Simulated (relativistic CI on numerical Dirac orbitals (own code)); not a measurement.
**Inner-shell lines of Yb⁵⁶⁺**

Method of calculation: Dirac-Coulomb-Breit CI, separate exchange-only KLI orbitals for each configuration, model QED (radiative potential, 1s self-energy scaled to tabulated hydrogen-like ionisation energies), unscaled Slater integrals (own radial code, finite nucleus).

Configuration list (outside the closed core 2s2 2p6): 1s²3s²3p², 1s3s²3p³, 1s3s²3p²4p, 1s3s3p⁴, 1s²3s3p³, 1s3s3p³4p. Levels of other configurations are missing.

The table holds the strongest lines. The upper levels have an inner-shell vacancy. Auger decay, open to those above the ionisation limit, is not computed, and radiative decays to configurations outside the model are missing too. Absolute energies can be off by a few tenths of a per cent, so close lines can change order. LS names give the leading component, which can be well under half, for lower levels too. Brackets number the levels in order of energy.

```tsv
λ (Å)	Upper	Lower	A (s⁻¹)	gA (s⁻¹)
0.206918	1s3s²3p³ ³P°2 [16]	1s²3s²3p² ¹D2 [3]	1.39e+15	6.97e+15
0.206908	1s3s²3p³ ⁵S°2 [18]	1s²3s²3p² ³P2 [6]	1.15e+15	5.77e+15
0.206886	1s3s²3p³ ³P°2 [16]	1s²3s²3p² ³P1 [2]	1.45e+15	7.24e+15
0.206879	1s3s²3p³ ¹P°1 [17]	1s²3s²3p² ¹D2 [3]	2.52e+15	7.56e+15
0.206877	1s3s²3p³ ³D°3 [19]	1s²3s²3p² ³P2 [6]	1.94e+15	1.36e+16
0.206871	1s3s²3p³ ³S°1 [20]	1s²3s²3p² ³P2 [6]	2.02e+15	6.05e+15
0.206819	1s3s²3p³ ¹D°2 [21]	1s²3s²3p² ³P2 [6]	8.62e+14	4.31e+15
0.206003	1s3s3p⁴ ⁵P3 [24]	1s²3s3p³ ³P°2 [4]	1.23e+15	8.59e+15
0.205938	1s3s²3p³ ³D°3 [19]	1s²3s²3p² ¹D2 [3]	1.07e+15	7.52e+15
0.205935	1s3s²3p³ ¹P°1 [17]	1s²3s²3p² ³P0 [1]	4.00e+15	1.20e+16
0.205929	1s3s3p⁴ ³D1 [27]	1s²3s3p³ ³D°1 [5]	5.40e+15	1.62e+16
0.205916	1s3s3p⁴ ³P2 [28]	1s²3s3p³ ³D°1 [5]	9.43e+14	4.72e+15
0.205912	1s3s3p⁴ ³P2 [25]	1s²3s3p³ ³P°2 [4]	5.23e+15	2.62e+16
0.2059	1s3s²3p³ ³S°1 [20]	1s²3s²3p² ³P1 [2]	4.96e+15	1.49e+16
0.20588	1s3s²3p³ ¹D°2 [21]	1s²3s²3p² ¹D2 [3]	4.80e+15	2.40e+16
0.205866	1s3s²3p³ ³P°1 [22]	1s²3s²3p² ¹D2 [3]	2.54e+15	7.62e+15
0.205856	1s3s3p⁴ ³S1 [26]	1s²3s3p³ ³P°2 [4]	2.63e+15	7.88e+15
0.205855	1s3s²3p³ ³P°2 [30]	1s²3s²3p² ³P2 [6]	3.16e+15	1.58e+16
0.205848	1s3s²3p³ ¹D°2 [21]	1s²3s²3p² ³P1 [2]	9.05e+14	4.52e+15
0.205819	1s3s²3p³ ¹P°1 [31]	1s²3s²3p² ³P2 [6]	4.95e+15	1.48e+16
0.198101	1s3s3p³4p ³D3 [62]	1s²3s3p³ ³P°2 [4]	6.84e+14	4.79e+15
0.198028	1s3s²3p²4p ³D°3 [48]	1s²3s²3p² ¹D2 [3]	6.89e+14	4.82e+15
0.197953	1s3s²3p²4p ³D°3 [89]	1s²3s²3p² ³P2 [6]	7.01e+14	4.91e+15
0.197725	1s3s3p³4p ⁵P2 [77]	1s²3s3p³ ³P°2 [4]	8.14e+14	4.07e+15
0.197714	1s3s3p³4p ⁵P3 [78]	1s²3s3p³ ³P°2 [4]	7.79e+14	5.45e+15
0.197698	1s3s3p³4p ³P1 [79]	1s²3s3p³ ³P°2 [4]	1.51e+15	4.52e+15
0.197666	1s3s²3p²4p ³D°1 [45]	1s²3s²3p² ³P0 [1]	1.57e+15	4.72e+15
0.197665	1s3s3p³4p ³P1 [88]	1s²3s3p³ ³D°1 [5]	1.28e+15	3.83e+15
0.197659	1s3s3p³4p ⁵P3 [80]	1s²3s3p³ ³P°2 [4]	6.45e+14	4.51e+15
0.197634	1s3s²3p²4p ³D°3 [64]	1s²3s²3p² ¹D2 [3]	6.89e+14	4.82e+15
0.197625	1s3s²3p²4p ³P°2 [59]	1s²3s²3p² ³P1 [2]	1.06e+15	5.28e+15
0.197609	1s3s²3p²4p ³D°3 [66]	1s²3s²3p² ¹D2 [3]	8.69e+14	6.08e+15
0.197587	1s3s²3p²4p ³D°2 [67]	1s²3s²3p² ¹D2 [3]	7.88e+14	3.94e+15
0.197577	1s3s²3p²4p ³P°2 [103]	1s²3s²3p² ³P2 [6]	1.44e+15	7.20e+15
0.197567	1s3s²3p²4p ³D°3 [105]	1s²3s²3p² ³P2 [6]	1.14e+15	8.01e+15
```

Timing: the calculation behind this took 0.61 s of wall time on one thread (processor not recorded).
